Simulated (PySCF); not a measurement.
All numbers come from PySCF, PBE0, basis Th Stuttgart RSC 1997 with ECP60, H def2-TZVP (scalar-relativistic core potentials, no spin–orbit coupling, density fitting).

Each entry is the lowest minimum that a search over a few typed start shapes (and spin states, where more than one is plausible) found, or that minimum re-optimised at the stated level; isomers with ligand–ligand bonds, or fragments after loss of a ligand pair, can lie lower. Open shells are unrestricted.

ThH3 is a doublet of C3v symmetry with Th–H 2.053 Å (×3); H–Th–H 115.3° (×3). Its wavenumbers are 287, 586 (×2), 1485 (×2), 1537 cm⁻¹.

Task: What changes when one electron is removed, giving ThH₃⁺?

Result: It costs 6.27 eV between the minima (6.30 eV with zero-point energy). ThH₃⁺ is a singlet of C3v symmetry with Th–H 1.985 Å (×3); H–Th–H 103.7° (×3); wavenumbers 406, 509 (×2), 1663 (×2), 1719 cm⁻¹.

Stability towards spin polarisation was not tested. No spin–orbit coupling is included, which matters more the heavier the element.

Cost: of two timed runs behind this (inputs of 4 atoms), the shorter needed 33 s of wall time and the longer 61 s, on 2 to 8 threads of Arm Neoverse N1 (where recorded). Some hosts were shared with other jobs.
